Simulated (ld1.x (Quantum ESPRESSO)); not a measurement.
Am: PAW pseudisation with PBE, scalar-relativistic reference atom.

```
Element                 : Am
Generator               : ld1.x (Quantum ESPRESSO) 7.5
Type                    : PAW
Functional              : PBE
Relativity              : scalar-relativistic
Frozen core             : [Xe] 4f14 5d10
Valence charge          : 17
Reference configuration : 5f7 6s2 6p6 6d0 7s1 7p0 (charge +1)
Partial waves           : 6s (bound): rcut 2.05, rcutus 2.80 bohr; 7s (bound): rcut 2.05, rcutus 2.80 bohr; 6p (bound): rcut 2.80, rcutus 3.75 bohr; 7p (bound, empty): rcut 2.80, rcutus 3.75 bohr; 6d (bound, empty): rcut 3.15, rcutus 3.70 bohr; 6d channel at 0.6 Ry: rcut 3.15, rcutus 3.70 bohr; 5f (bound): rcut 1.40, rcutus 1.50 bohr; 5f channel at 0.2 Ry: rcut 1.40, rcutus 1.50 bohr
Local potential         : all-electron potential smoothed inside 3.60 bohr (lloc = -1)
Core correction         : Bessel-smoothed model core, default radius (core density twice the valence density)
Augmentation charge     : BESSEL, radius 1.60 bohr
```

All-electron outer shells of the reference configuration (PBE, scalar-relativistic, ld1.x):

```
shell  level (eV)  outermost node (bohr)  outermost maximum (bohr)
   5p     -239.00                   0.39                      0.67
   5d     -117.42                   0.41                      0.75
   6s      -57.16                   0.73                      1.26
   6p      -29.20                   0.83                      1.52
   7s       -9.03                   1.65                      3.27
   5f       -8.81                   0.41                      0.96
   6d       -6.73                   1.01                      2.33
   7p       -5.08                   2.11                      4.46
```

What the tests gave:

* Cutoffs needed: 80 Ry and 140 Ry (the cutoffs (Ry, on a coarse ladder) from which the occupation-weighted sum of valence levels, in a spherical-Bessel basis at the reference potential, stays within 10 and 1 mRy of its value at 400 Ry)
* Ghost test: no extra level below or beside the all-electron valence levels (s, p, d, f tested) (spherical-Bessel basis up to 400 Ry, 20 bohr box)
* Configuration tests: test run stopped at test 3 of 7 (negative rho), 1 before it not solved; not counted: 5f7 6s2 6p6 6d0 7s0 7p0 (pseudo-atom not self-consistent, printed error -16.3 eV)
* Lowest eigenvalue of the overlap operator: 0.13 (s channel)

Generation and tests took about 6.2 s on one core of a shared server CPU.
